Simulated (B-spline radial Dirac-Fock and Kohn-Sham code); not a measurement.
Calculated with a radial B-spline solver, using Dirac-Fock ΔSCF + Breit + QED. Correlation energy is missing from these numbers.

Q: An atom or ion in its tabulated ground configuration has these computed binding energies (the last is its least bound level). Which is it?

```
level  binding energy (eV)
   L1              12850.9
   L3              11133.7
   M2               3889.9
   M4               3239.9
   M5               3183.3
   N2               1749.1
   N3               1668.8
```

A: Hf³⁶⁺: Z = 72 with 36 electrons, [Ar] 3d10 4s2 4p6.

Q: Identify the element and charge state from the binding energies below (tabulated ground configuration; the least bound level is included).

| level | binding energy (eV) |
| --- | --- |
| M1 | 12316.3 |
| M2 | 11778.6 |
| N1 | 3657.8 |
| O1 | 1018.9 |
| O3 | 604.8 |
| O7 | 144.4 |
| Q2,3 | 10.09 |

A: Ts: Z = 117 with 117 electrons, [Rn] 5f14 6d10 7s2 7p5.

Q: An atom or ion in its tabulated ground configuration has these computed binding energies (the last is its least bound level). Which is it?

```csv
level,binding energy (eV)
2s,15134.6
2p1/2,14517.9
2p3/2,12810.4
4s,1850.4
4p1/2,1731.0
4p3/2,1621.1
4d5/2,1402.1
```

A: Pt³²⁺: Z = 78 with 46 electrons, [Kr] 4d10.

Q: An atom or ion in its tabulated ground configuration has these computed binding energies (the last is its least bound level). Which is it?

```tsv
level	binding energy (eV)
K	29354.6
L2	4312.9
M3	869.3
N1	286.0
N2	239.5
N3	231.2
N4,5	159.0
```

A: Sn⁸⁺: Z = 50 with 42 electrons, [Kr] 4d6. The hydrogen-like estimate √(E/Ry) = 46.4 for the K level lies 3.6 below Z (screening lowers it, relativity raises it); the outermost level, at 159.0 eV, fixes the charge.
